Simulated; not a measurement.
Reaction (cleavage of the Si–Si bond): `O[SiH2][SiH](O)[SiH3]` + `CO[AsH2]` → `CO[AsH][SiH3]` + `O[SiH2][SiH2]O`

Program: an electronic-structure code. Geometries: PBE0-D4/def2-TZVP. ΔE: electronic, gas phase. CCSD(T)/CBS is the MP2 limit (def2-TZVPP, def2-QZVPP) plus CCSD(T) − MP2 in def2-TZVPP, frozen cores. Functionals use def2-TZVPP. For As outer-core shells are correlated without core-valence functions, which leaves a few kJ/mol of doubt a bond. Scalar relativity is left out up to krypton. One conformer a species, not always the lowest.

Task: Is it downhill or uphill in electronic energy at CCSD(T)/CBS, and by how much? (Best estimate.)

Result: Computed: Downhill: ΔE = -3.7 kcal/mol.

Task: What do these levels give: PBE-D4, PBE0-D4, PBE, MP2/def2-TZVPP, CCSD/def2-TZVPP, SCS-MP2/def2-QZVPP? (Estimate.)

Result: Computed: PBE-D4 -2.0, PBE0-D4 -2.3, PBE -2.3, MP2/def2-TZVPP -4.7, CCSD/def2-TZVPP -3.4, SCS-MP2/def2-QZVPP -4.8 kcal/mol.

Largest T1 diagnostic among the species: 0.013.

Wall times of runs on species here (8 to 13 atoms): PBE-D4/def2-TZVPP single point (4 runs), 2 to 5.5 s each on 2 to 4 threads; PBE0-D4/def2-TZVP vibrational analysis (3 runs), 78 s to 13 min each on 2 threads. The processor was Arm Neoverse V1 (where recorded). Some hosts were shared, and the program was a development build.
